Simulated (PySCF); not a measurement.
Spectra and structures to be paired. Level of theory: TDDFT CAM-B3LYP/def2-SVPD, vertical, gas phase, core orbitals frozen in the response (PySCF 2.14.0, density-fitted response routines). Geometries: PBE0-D3(BJ)/def2-SVP; one conformer of each isolated species. Triplets are in the Tamm–Dancoff approximation. Atoms past krypton carry core potentials; spin–orbit coupling is left out.

A. `C(S[SiH3])=C`
B. `[CH3][Mo]([CH3])(=[O])=[O]`
C. `C[SiH2]/C=C\[SiH3]`
D. `CC#[N]->[Au][O]C(C)=O`
E. `CC(=O)[C@@]12[C@@H]3[C@H]4[C@@H](C[C@@H]31)[C@]42F`

Lowest singlet levels (six at most, fewer where fewer were computed) with oscillator strengths:

1. 5.80 eV (f 0.003); 6.45 eV (f 0.398); 7.27 eV (f 0.006); 7.42 eV (f 0.002); 7.64 eV (f 0.003); 7.74 eV (f 0.003); T1 3.90 eV
2. 4.10 eV (f 0.004); 4.58 eV (f 0.006); 4.97 eV (f 0.018); 5.01 eV (f 0.001); 5.37 eV (f 0.004); 5.78 eV (f 0.000); T1 3.79 eV
3. 4.55 eV (f 0.000); 5.86 eV (f 0.121); 7.00 eV (f 0.009); 7.04 eV (f 0.003); 7.20 eV (f 0.051); 7.32 eV (f 0.023); T1 4.04 eV
4. 5.53 eV (f 0.005); 5.90 eV (f 0.219); 6.07 eV (f 0.004); 6.41 eV (f 0.004); 6.99 eV (f 0.002); 7.04 eV (f 0.000); T1 3.90 eV
5. 5.37 eV (f 0.019); 5.52 eV (f 0.022); 5.82 eV (f 0.000); 5.89 eV (f 0.005); 5.91 eV (f 0.064); 6.14 eV (f 0.008); T1 5.14 eV

Problem. Match each spectrum to its molecule.

Solution. 1 = C, 2 = B, 3 = E, 4 = A, 5 = D.
- A: S1 at 5.53 eV, HOMO→LUMO (74%), HOMO→LUMO+3 (13%); Löwdin shares by element: HOMO sulfur 47%, carbon 40%, silicon 6%; LUMO silicon 32%, sulfur 32%, hydrogen 23% or more; HOMO -7.95 and LUMO 0.82 eV; point group Cs, 1 of its 6 listed states under f = 0.0005.
- B: S1 at 4.10 eV, HOMO→LUMO (98%); for S1 the Löwdin share of molybdenum is 19% in HOMO and 61% in LUMO; HOMO -10.11 and LUMO -1.76 eV.
- C: S1 at 5.80 eV, HOMO-1→LUMO (96%); Löwdin shares by element: HOMO carbon 65% or more, silicon 14% (atoms not listed hold the other 20%); LUMO carbon 61% or more, silicon 20% (atoms not listed hold the other 19%); HOMO -9.12 and LUMO 0.13 eV.
- D: S1 at 5.37 eV, HOMO→LUMO (68%), HOMO-2→LUMO (14%); for S1 the Löwdin share of gold is 16% in HOMO and 16% in LUMO; HOMO -7.94 and LUMO 0.09 eV.
- E: S1 at 4.55 eV, HOMO-1→LUMO (82%), HOMO→LUMO (10%); S1 has the pattern of n→π* at C=O; HOMO -8.37 and LUMO 0.55 eV.

Time and hardware: 5 timed runs behind this (TDDFT CAM-B3LYP/def2-SVPD; inputs of 10 to 20 atoms) took 37 s to 4.5 min of wall time each (median 90 s), on 1 to 2 threads of Arm Neoverse V1 or Intel Xeon 6975P-C (where recorded). Some hosts were shared with other jobs, which can slow a run.
